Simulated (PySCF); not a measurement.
## Structure elucidation problem

An unknown has the formula C3H7BO2. Its calculated NMR data are:

$^{1}$H NMR (300 MHz, computed): δ 3.57 (br s, 2H), 0.67 (m, 2H), 0.56 (m, 2H), -0.80 (m, 1H).

$^{13}$C{$^{1}$H} NMR (computed): δ 6.6, -3.6.

One averaged value for each set of equivalent atoms, single conformer, relativity neglected, gas phase. σ from GIAO-PBE0/pcSseg-1; PBE0-D3(BJ)/def2-SVP geometry; B3LYP/pcJ-1 coupling constants (spin–dipole term only in couplings to heteroatoms); PySCF 2.14.0 with density-fitted response routines.

δ = σ(ref) − σ, references computed at the same level: TMS for $^{1}$H (31.27 ppm) and $^{13}$C (184.41 ppm).

Propose a structure and justify it.

Results:


2 carbon signals for 3 carbons: some carbons are equivalent by symmetry or fast rotation. Carbon types of the structure: 1 × CH, 2 × CH2, leaving 2 H on heteroatoms. δC 6.6, -3.6: three-membered-ring carbon; carbons of three-membered rings are unusually shielded. δH 3.57: hydrogen on an oxygen bonded to B; labile proton, position sensitive to the medium. δH 0.67, 0.56, -0.80: hydrogen on a three-membered-ring carbon; cyclopropane-type protons are shielded by the ring.

Structure: cyclopropylboronic acid (SMILES OB(O)C1CC1).

This is the structure that produced the data.

Exchangeable OH/NH protons stand at their gas-phase positions; hydrogen bonding in a real sample shifts them, mostly to higher δ. A carbon bonded to boron is broadened by the quadrupolar boron nucleus and is often missing from a measured spectrum. Splittings below 1 Hz are ignored in the labels, and close J values are merged. Couplings among chemically equivalent protons are left out too, so labels in AA′BB′ or AA′XX′ sets are apparent multiplicities. Unscaled 3J(H,H) at this level run about 10 % above measured values. Shifts are as computed. Against solution values, carbons near 30 ppm lie about +2 ppm off and those near 130 ppm about +5 ppm. Of 1211 compounds with measured shifts, 218 miss one by over three times the rms of a fit or turn the order of signals round; such compounds aren't used in these exercises.

Wall times with 13 atoms in the input: PBE0/pcSseg-1 NMR shielding, 11 s; B3LYP/pcJ-1 indirect spin-spin coupling, 27 s. They ran on one thread of Intel Xeon Platinum 8488C. The times give a sense of scale, and aren't a controlled comparison. The hosts were shared with other jobs.
